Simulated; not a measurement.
Results at the PBE0-D4/def2-TZVP geometry: size of the dipole moment (B3LYP/def2-TZVPP) 1.65 D; size of the dipole moment (ωB97M-V/def2-TZVPP) 1.73 D; size of the dipole moment (PBE/def2-TZVPP) 1.51 D.

Task: Which molecule gave them?
A. `CB1C[Se]1`
B. `CC1OC[SiH2]1`
C. `BC1BOCO1`
D. `B[Se]C=C`

Result: A. The others give `BC1BOCO1`: 1.02, 1.02, 1.10; `B[Se]C=C`: 1.17, 1.15, 1.29; `CC1OC[SiH2]1`: 1.35, 1.40, 1.10.

B3LYP here is the variant with VWN-RPA as its local correlation; programs differ in this.

Wall times of runs on species here: PBE0-D4/def2-TZVP vibrational analysis (2 runs), 2.9 to 3.3 min each. They ran on 2 threads of Arm Neoverse V1 or Arm Neoverse V2. Shared hosts; development build.
